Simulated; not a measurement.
# Nudged elastic band run: C$_{2}$H$_{5}$AlClN

input.yaml

```yaml
crystal:
  periodic: [false, false, false]
  atoms:
    - { symbol: C, position_ang: [-0.417129, -0.443472, 1.136998] }
    - { symbol: C, position_ang: [0.364362, -0.274133, -0.190995] }
    - { symbol: "N", position_ang: [1.355853, -1.06712, -0.561465] }
    - { symbol: Al, position_ang: [-0.019361, 1.130084, -1.436118] }
    - { symbol: Cl, position_ang: [-1.390057, 2.558812, -0.771965] }
    - { symbol: H, position_ang: [-0.012859, -1.279675, 1.732408] }
    - { symbol: H, position_ang: [-1.484738, -0.640486, 0.937435] }
    - { symbol: H, position_ang: [-0.364636, 0.478281, 1.741072] }
    - { symbol: H, position_ang: [1.49187, -1.809525, 0.216781] }
    - { symbol: H, position_ang: [0.559995, 1.295832, -2.801149] }
magnetization:
  spin_polarized: true
basis:
  gaussian: { orbitals: STO-3G }
hamiltonian:
  xc: b3lyp
  dispersion: d4
neb:
  order_check: false
  images: 9
  f_tol: 0.05
  max_iterations: 25
  final_atoms:
    - { symbol: C, position_ang: [-0.28319306, -0.5672659, 1.40421824] }
    - { symbol: C, position_ang: [0.11592536, 0.21780927, 0.15533883] }
    - { symbol: "N", position_ang: [0.59357693, -0.29427249, -0.97711051] }
    - { symbol: Al, position_ang: [-0.06127852, 0.40495108, -2.83288591] }
    - { symbol: Cl, position_ang: [0.22941992, 2.49347527, -2.1960029] }
    - { symbol: H, position_ang: [0.27713426, -0.19264404, 2.27832944] }
    - { symbol: H, position_ang: [-0.07505123, -1.6420331, 1.28103989] }
    - { symbol: H, position_ang: [-1.35879427, -0.43318339, 1.6179907] }
    - { symbol: H, position_ang: [0.67625674, -1.35409009, -0.87401297] }
    - { symbol: H, position_ang: [-0.03069612, 1.3158514, 0.14609719] }
  initial_path:
    images:
      - { positions_ang: [[-0.417129, -0.443472, 1.136998], [0.364362, -0.274133, -0.190995], [1.355853, -1.06712, -0.561465], [-0.019361, 1.130084, -1.436118], [-1.390057, 2.558812, -0.771965], [-0.012859, -1.279675, 1.732408], [-1.484738, -0.640486, 0.937435], [-0.364636, 0.478281, 1.741072], [1.49187, -1.809525, 0.216781], [0.559995, 1.295832, -2.801149]] }
      - { positions_ang: [[-0.39215897, -0.43174111, 1.11221321], [0.34651987, -0.26174059, -0.22387838], [1.29445797, -1.0744333, -0.6122637], [-0.04621453, 1.16376816, -1.45864722], [-1.44585284, 2.60741282, -0.78925817], [0.06319224, -1.1844774, 1.72803312], [-1.43431004, -0.70414694, 0.93689108], [-0.40644717, 0.51787153, 1.67212846], [1.46518389, -1.82868869, 0.13402307], [0.63892957, 1.14477353, -2.49623945]] }
      - { positions_ang: [[-0.36718894, -0.42001023, 1.08742842], [0.32867774, -0.24934819, -0.25676177], [1.23306295, -1.08174661, -0.6630624], [-0.07306805, 1.19745232, -1.48117645], [-1.50164868, 2.65601364, -0.80655134], [0.13924349, -1.0892798, 1.72365824], [-1.38388208, -0.76780788, 0.93634716], [-0.44825834, 0.55746206, 1.60318491], [1.43849778, -1.84785238, 0.05126514], [0.71786414, 0.99371506, -2.19132991]] }
      - { positions_ang: [[-0.34221891, -0.40827934, 1.06264363], [0.3108356, -0.23695578, -0.28964515], [1.17166792, -1.08905991, -0.71386111], [-0.09992158, 1.23113649, -1.50370567], [-1.55744452, 2.70461445, -0.82384451], [0.21529473, -0.99408219, 1.71928336], [-1.33345412, -0.83146882, 0.93580324], [-0.49006951, 0.59705258, 1.53424137], [1.41181168, -1.86701607, -0.0314928], [0.79679871, 0.8426566, -1.88642036]] }
      - { positions_ang: [[-0.31724889, -0.39654846, 1.03785884], [0.29299347, -0.22456337, -0.32252854], [1.11027289, -1.09637322, -0.76465981], [-0.1267751, 1.26482065, -1.52623489], [-1.61324036, 2.75321527, -0.84113768], [0.29134598, -0.89888459, 1.71490848], [-1.28302616, -0.89512976, 0.93525932], [-0.53188068, 0.63664311, 1.46529783], [1.38512557, -1.88617976, -0.11425073], [0.87573328, 0.69159813, -1.58151081]] }
      - { positions_ang: [[-0.29227886, -0.38481757, 1.01307405], [0.27515134, -0.21217097, -0.35541192], [1.04887787, -1.10368652, -0.81545851], [-0.15362863, 1.29850481, -1.54876411], [-1.6690362, 2.80181609, -0.85843085], [0.36739722, -0.80368699, 1.71053359], [-1.2325982, -0.9587907, 0.9347154], [-0.57369185, 0.67623364, 1.39635429], [1.35843946, -1.90534345, -0.19700866], [0.95466785, 0.54053966, -1.27660126]] }
      - { positions_ang: [[-0.2904617, -0.42130724, 1.09130288], [0.24330614, -0.12617492, -0.25326177], [0.95781768, -0.94180371, -0.84778891], [-0.13515861, 1.11979406, -1.80558847], [-1.28934498, 2.74014792, -1.12594526], [0.34934463, -0.6814784, 1.82409276], [-1.00108881, -1.09543918, 1.00398029], [-0.73071233, 0.45435023, 1.44068157], [1.22200292, -1.79509278, -0.33240952], [0.75759505, 0.69560201, -0.99206157]] }
      - { positions_ang: [[-0.28864454, -0.4577969, 1.16953172], [0.21146095, -0.04017887, -0.15111162], [0.86675749, -0.77992091, -0.88011931], [-0.11668859, 0.94108332, -2.06241283], [-0.90965375, 2.67847976, -1.39345967], [0.33129204, -0.55926981, 1.93765193], [-0.76957941, -1.23208766, 1.07324519], [-0.88773282, 0.23246683, 1.48500885], [1.08556637, -1.68484211, -0.46781038], [0.56052226, 0.85066436, -0.70752188]] }
      - { positions_ang: [[-0.28682738, -0.49428657, 1.24776056], [0.17961575, 0.04581718, -0.04896147], [0.77569731, -0.6180381, -0.91244971], [-0.09821857, 0.76237257, -2.31923719], [-0.52996253, 2.6168116, -1.66097408], [0.31323944, -0.43706122, 2.0512111], [-0.53807002, -1.36873614, 1.14251009], [-1.0447533, 0.01058342, 1.52933613], [0.94912983, -1.57459143, -0.60321125], [0.36344947, 1.00572671, -0.42298219]] }
      - { positions_ang: [[-0.28501022, -0.53077624, 1.3259894], [0.14777056, 0.13181322, 0.05318868], [0.68463712, -0.4561553, -0.94478011], [-0.07974855, 0.58366182, -2.57606155], [-0.15027131, 2.55514343, -1.92848849], [0.29518685, -0.31485263, 2.16477027], [-0.30656063, -1.50538462, 1.21177499], [-1.20177379, -0.21129999, 1.57366342], [0.81269328, -1.46434076, -0.73861211], [0.16637667, 1.16078905, -0.1384425]] }
      - { positions_ang: [[-0.28319306, -0.5672659, 1.40421824], [0.11592536, 0.21780927, 0.15533883], [0.59357693, -0.29427249, -0.97711051], [-0.06127852, 0.40495108, -2.83288591], [0.22941992, 2.49347527, -2.1960029], [0.27713426, -0.19264404, 2.27832944], [-0.07505123, -1.6420331, 1.28103989], [-1.35879427, -0.43318339, 1.6179907], [0.67625674, -1.35409009, -0.87401297], [-0.03069612, 1.3158514, 0.14609719]] }
```

Command:

```bash
$ dft run input.yaml --threads 1 --pin off --max-ram 2048MiB --backend cpu --events-out ev --progress --plain --runs-dir out
```

Output, in part (warnings, iteration lines):

```
NEB end point (image 0): max|allowed force component| = 1.204e-2 eV/Å (the criterion of neb.relax_end_points is 1.000e-2)
NEB end point (image 10): max|allowed force component| = 9.520e-3 eV/Å (the criterion of neb.relax_end_points is 1.000e-2)
NEB iter   1: max|band force component| = 2.156e1 eV/Å  barrier→ = 8.6493 eV  barrier← = 7.6717 eV  Δτ_max = 0.1985 Å  (471 SCF iters)
NEB iter   2: max|band force component| = 7.705e0 eV/Å  barrier→ = 5.6534 eV  barrier← = 4.6758 eV  Δτ_max = 0.2000 Å  (331 SCF iters)
NEB iter   3: max|band force component| = 3.590e0 eV/Å  barrier→ = 4.8094 eV  barrier← = 3.8318 eV  Δτ_max = 0.1969 Å  (358 SCF iters)
NEB iter   4: max|band force component| = 1.606e0 eV/Å  barrier→ = 4.8895 eV  barrier← = 3.9118 eV  Δτ_max = 0.2000 Å  (281 SCF iters)
NEB iter   5: max|band force component| = 2.158e0 eV/Å  barrier→ = 5.1485 eV  barrier← = 4.1709 eV  Δτ_max = 0.1004 Å  (268 SCF iters)
NEB iter   6: max|band force component| = 2.105e0 eV/Å  barrier→ = 5.0452 eV  barrier← = 4.0676 eV  Δτ_max = 0.1016 Å  (266 SCF iters)
NEB iter   7: max|band force component| = 2.902e0 eV/Å  barrier→ = 4.7643 eV  barrier← = 3.7867 eV  Δτ_max = 0.0500 Å  (281 SCF iters)
NEB iter   8: max|band force component| = 2.961e0 eV/Å  barrier→ = 4.5205 eV  barrier← = 3.5429 eV  Δτ_max = 0.1008 Å  (260 SCF iters)
NEB iter   9: max|band force component| = 3.139e0 eV/Å  barrier→ = 4.1183 eV  barrier← = 3.1406 eV  Δτ_max = 0.2000 Å  (259 SCF iters)
NEB iter  10: max|band force component| = 1.680e0 eV/Å  barrier→ = 3.0100 eV  barrier← = 2.0324 eV  Δτ_max = 0.2000 Å  (266 SCF iters)
NEB iter  11: max|band force component| = 2.827e0 eV/Å  barrier→ = 2.7083 eV  barrier← = 1.7306 eV  Δτ_max = 0.1022 Å  (266 SCF iters)
NEB iter  12: max|band force component| = 1.786e0 eV/Å  barrier→ = 3.0261 eV  barrier← = 2.0485 eV  Δτ_max = 0.2000 Å  (263 SCF iters)
NEB iter  13: max|band force component| = 5.682e-1 eV/Å  barrier→ = 3.7005 eV  barrier← = 2.7229 eV  Δτ_max = 0.1962 Å  (266 SCF iters)
NEB iter  14: max|band force component| = 2.287e0 eV/Å  barrier→ = 2.7450 eV  barrier← = 1.7674 eV  CI = image 4  Δτ_max = 0.1999 Å  (263 SCF iters)
NEB iter  15: max|band force component| = 2.001e0 eV/Å  barrier→ = 2.4116 eV  barrier← = 1.4339 eV  CI = image 4  Δτ_max = 0.2000 Å  (262 SCF iters)
NEB iter  16: max|band force component| = 3.424e0 eV/Å  barrier→ = 3.1997 eV  barrier← = 2.2220 eV  CI = image 4  Δτ_max = 0.2000 Å  (264 SCF iters)
NEB iter  17: max|band force component| = 3.550e0 eV/Å  barrier→ = 3.6271 eV  barrier← = 2.6494 eV  CI = image 4  Δτ_max = 0.2000 Å  (267 SCF iters)
NEB iter  18: max|band force component| = 3.444e0 eV/Å  barrier→ = 3.9121 eV  barrier← = 2.9344 eV  CI = image 4  Δτ_max = 0.2000 Å  (270 SCF iters)
NEB iter  19: max|band force component| = 3.436e0 eV/Å  barrier→ = 4.5454 eV  barrier← = 3.5678 eV  CI = image 4  Δτ_max = 0.2000 Å  (277 SCF iters)
NEB iter  20: max|band force component| = 1.760e0 eV/Å  barrier→ = 5.0780 eV  barrier← = 4.1003 eV  CI = image 4  Δτ_max = 0.1995 Å  (322 SCF iters)
NEB iter  21: max|band force component| = 5.153e0 eV/Å  barrier→ = 4.5602 eV  barrier← = 3.5825 eV  CI = image 4  Δτ_max = 0.1012 Å  (275 SCF iters)
NEB iter  22: max|band force component| = 3.207e0 eV/Å  barrier→ = 4.5458 eV  barrier← = 3.5681 eV  CI = image 4  Δτ_max = 0.1975 Å  (260 SCF iters)
NEB iter  23: max|band force component| = 1.433e0 eV/Å  barrier→ = 4.5008 eV  barrier← = 3.5231 eV  CI = image 4  Δτ_max = 0.1934 Å  (262 SCF iters)
NEB iter  24: max|band force component| = 1.461e0 eV/Å  barrier→ = 4.5971 eV  barrier← = 3.6195 eV  CI = image 4  Δτ_max = 0.1008 Å  (270 SCF iters)
NEB iter  25: max|band force component| = 8.510e-1 eV/Å  barrier→ = 4.5087 eV  barrier← = 3.5311 eV  CI = image 4  Δτ_max = 0.1395 Å  (263 SCF iters)
Error: NEB band did not converge after 25 iterations: max|band force component| = 8.51e-1 eV/Å (threshold 5.0e-2); raise `neb.max_iterations` in a new run, which can start from the last band evaluated (`neb.initial_path`, with `crystal.atoms` and `neb.final_atoms` set to its first and last images), …
```

It did not converge within its limit. The band didn't meet its force threshold, so its energies are provisional: the largest band force was still 0.85 eV/Å, and over the last iterations the top moved between 4.50 and 4.60 eV. The orbitals stay closed-shell, which can raise the energy where a bond breaks towards radicals; this wasn't checked here. Limits of this set-up: minimal basis.

Final band (atoms are numbered from 1 in the order of the input):

```json
{"image": "0", "path coordinate (Å)": "0.00", "energy (kcal/mol)": "0.0", "C2–Al4 (Å)": "1.92", "Al4–H10 (Å)": "1.49", "C2–H10 (Å)": "3.05"}
{"image": "1", "path coordinate (Å)": "1.35", "energy (kcal/mol)": "0.8", "C2–Al4 (Å)": "1.91", "Al4–H10 (Å)": "1.49", "C2–H10 (Å)": "3.06"}
{"image": "2", "path coordinate (Å)": "2.69", "energy (kcal/mol)": "1.6", "C2–Al4 (Å)": "1.92", "Al4–H10 (Å)": "1.49", "C2–H10 (Å)": "3.05"}
{"image": "3", "path coordinate (Å)": "4.05", "energy (kcal/mol)": "18.8", "C2–Al4 (Å)": "1.89", "Al4–H10 (Å)": "1.48", "C2–H10 (Å)": "2.62"}
{"image": "4", "path coordinate (Å)": "5.40", "energy (kcal/mol)": "104.0", "C2–Al4 (Å)": "1.88", "Al4–H10 (Å)": "1.64", "C2–H10 (Å)": "1.52"}
{"image": "5", "path coordinate (Å)": "6.47", "energy (kcal/mol)": "57.2", "C2–Al4 (Å)": "2.01", "Al4–H10 (Å)": "2.31", "C2–H10 (Å)": "1.12"}
{"image": "6", "path coordinate (Å)": "7.58", "energy (kcal/mol)": "39.3", "C2–Al4 (Å)": "2.96", "Al4–H10 (Å)": "2.88", "C2–H10 (Å)": "1.11"}
{"image": "7", "path coordinate (Å)": "8.69", "energy (kcal/mol)": "35.1", "C2–Al4 (Å)": "2.98", "Al4–H10 (Å)": "3.15", "C2–H10 (Å)": "1.11"}
{"image": "8", "path coordinate (Å)": "9.80", "energy (kcal/mol)": "27.3", "C2–Al4 (Å)": "2.97", "Al4–H10 (Å)": "3.22", "C2–H10 (Å)": "1.11"}
{"image": "9", "path coordinate (Å)": "10.91", "energy (kcal/mol)": "24.6", "C2–Al4 (Å)": "2.98", "Al4–H10 (Å)": "3.17", "C2–H10 (Å)": "1.11"}
{"image": "10", "path coordinate (Å)": "12.02", "energy (kcal/mol)": "22.5", "C2–Al4 (Å)": "3.00", "Al4–H10 (Å)": "3.12", "C2–H10 (Å)": "1.11"}
```

Time of the run: 11 min on 1 CPU thread of a shared host.
